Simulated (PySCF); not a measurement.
**Calculated NMR data**

Theory: σ from GIAO-PBE0/pcSseg-1, structure optimised with GFN2-xTB, in PySCF (single conformer, relativity neglected, averaged over atoms made equivalent by symmetry, fast rotation or ring inversion, no solvent model).

δ = σ(ref) − σ, references computed at the same level: TMS for $^{1}$H (σ = 31.72 ppm) and $^{13}$C (σ = 186.93 ppm). Splittings of carbon signals by F and P are missing where no couplings were computed. Where no couplings were computed, multiplicities follow the n + 1 count of equivalent neighbours, and m marks all less simple cases (inequivalent or close neighbours, rings, F or P nearby). Shifts are as computed. Against solution values, carbons near 30 ppm lie about +3 ppm off and those near 130 ppm about +5 ppm. Of 1211 compounds with measured shifts, 218 miss one by over three times the rms of a fit or turn the order of signals round; such compounds aren't used in these exercises.

**1.** SMILES P1(C(C)(C)C)C=C1, C$_{6}$H$_{11}$P. $^{1}$H NMR (400 MHz, computed): δ 8.29 (m, 2H), 0.74 (m, 9H). $^{13}$C{$^{1}$H} NMR (computed): δ 131.3 (CH), 31.2 (C), 27.1 (CH3).

**2.** `InChI=1S/C6H4FNO2/c7-5-2-1-3-6(4-5)8(9)10/h1-4H`. $^{1}$H NMR (400 MHz, computed): δ 8.54 (d, 1H), 8.44 (m, 1H), 7.84 (m, 1H), 7.70 (m, 1H). $^{13}$C{$^{1}$H} NMR (computed): δ 172.5 (C), 152.9 (C), 135.7 (CH), 128.9 (CH), 127.1 (CH), 119.6 (CH).

Of two timed runs behind this (PBE0/pcSseg-1 NMR shielding; inputs of 14 to 18 atoms), the shorter took 23 s of wall time and the longer 95 s, on one thread (processor not recorded).
